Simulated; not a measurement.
Lr2+, 101 electrons, occupied as [Rn] 5f14 7s1. Method: scalar-relativistic Kohn-Sham, PBEsol, spin-polarised, spherical densities, finite nucleus; open shells are filled with parallel spins first (spin-orbit coupling, left out, can overturn this in heavy ions); Fermi nuclear charge, rms radius 5.95 fm (estimated from 0.836 A^(1/3) + 0.57 fm); computed with a radial shooting solver on a logarithmic mesh with Libxc functionals.

Local quantities along the radius. ELF = 1/(1 + alpha^2) is the electron localisation function; alpha = (tau - tau_W)/tau_unif compares the Pauli kinetic energy density with that of the uniform gas (summed over spins); -r V(r) is the screened charge that the Kohn-Sham potential of spin up presents (atomic units); 4 pi r^2 rho is in e/bohr; s = |grad rho|/(2 (3 pi^2)^(1/3) rho^(4/3)) is the reduced gradient. tau is taken from the large components.

r (bohr)     ELF    alpha  -r V(r)  4 pi r^2 rho       s
0.0009066  1.000  0.01809    102.3         36.71  0.9959
0.001064   1.000  0.02006    102.2         43.97  0.9279
0.001239   1.000  0.02236    102.0         51.90  0.8724
0.001453   0.999  0.02538    101.9         61.36  0.8230
0.001706   0.999  0.02922    101.7         71.94  0.7823
0.001986   0.999  0.03391    101.5         82.93  0.7512
0.00233    0.998  0.04039    101.2         95.28  0.7263
0.002713   0.998  0.04864    100.9         107.4  0.7097
0.003183   0.996  0.06055    100.5         120.1  0.6996
0.003706   0.994  0.07643    100.1         131.5  0.6969
0.004349   0.990   0.1006    99.63         142.0  0.7012
0.005104   0.982   0.1368    99.07         149.9  0.7123
0.005942   0.966   0.1890    98.47         154.3  0.7283
0.006973   0.930   0.2745    97.75         155.2  0.7482
0.008117   0.861   0.4012    96.97         152.5  0.7650
0.009526   0.733   0.6037    96.03         146.7  0.7698
0.01109    0.569   0.8710    95.03         140.0  0.7463
0.01301    0.416    1.186    93.83         134.6  0.6737
0.01527    0.340    1.393    92.48         134.2  0.5502
0.01778    0.352    1.356    91.05         140.8  0.4183
0.02086    0.448    1.110    89.36         155.8  0.3175
0.02429    0.582   0.8469    87.58         175.5  0.2833
0.0285     0.699   0.6559    85.50         196.0  0.3030
0.03318    0.748   0.5801    83.30         208.2  0.3540
0.03894    0.725   0.6165    80.75         207.6  0.4206
0.04569    0.610   0.8000    77.96         193.5  0.4716
0.0532     0.447    1.112    75.06         175.8  0.4608
0.06243    0.350    1.362    71.76         166.1  0.3535
0.07267    0.402    1.219    68.42         173.3  0.2319
0.08528    0.565   0.8777    64.69         192.9  0.1987
0.09928    0.682   0.6823    60.92         206.0  0.2571
0.1165     0.680   0.6863    56.76         196.8  0.3586
0.1367     0.524   0.9537    52.44         166.5  0.4322
0.1592     0.348    1.370    48.22         140.3  0.3725
0.1868     0.369    1.307    43.74         136.5  0.2025
0.2175     0.563   0.8808    39.50         150.1  0.1636
0.2552     0.701   0.6538    35.09         154.7  0.2603
0.2971     0.682   0.6825    31.07         132.9  0.4017
0.3486     0.495    1.009    27.07         94.04  0.5294
0.4091     0.299    1.530    23.29         65.28  0.4673
0.4763     0.365    1.319    19.98         57.14  0.2679
0.5589     0.581   0.8487    16.71         57.73  0.2375
0.6507     0.640   0.7508    13.83         54.36  0.3240
0.7635     0.574   0.8622    11.14         44.48  0.4187
0.8889     0.492    1.016    8.995         33.88  0.4711
1.043      0.466    1.070    7.179         24.91  0.4993
1.224      0.495    1.010    5.784         18.05  0.5557
1.425      0.510   0.9804    4.792         12.55  0.6715
1.672      0.457    1.090    4.030         7.720  0.8677
1.947      0.337    1.403    3.517         4.360   1.117
2.285      0.212    1.929    3.145         2.204   1.396
2.66       0.180    2.133    2.919         1.148   1.593
3.121      0.279    1.607    2.765        0.6041   1.813
3.663      0.518   0.9651    2.603        0.3103   2.344
4.264      0.737   0.5977    2.465        0.1440   3.395
5.004      0.859   0.4046    2.404       0.05092   5.564
5.825      0.901   0.3305    2.351       0.01424   9.872
6.836      0.896   0.3402    2.238      0.002557   20.37
7.958      0.826   0.4587    2.132     0.0003307   45.99

On this mesh the ELF has minima near r = 0.015, 0.062, 0.16, 0.41, 1.0, 2.7 bohr, which separate the shells, and maxima near 0.033 (0.75), 0.099 (0.68), 0.26 (0.70), 0.65 (0.64), 1.4 (0.51), 5.8 (0.90).

Timing: the run behind this took 0.52 s (wall time) on one thread (processor not recorded).
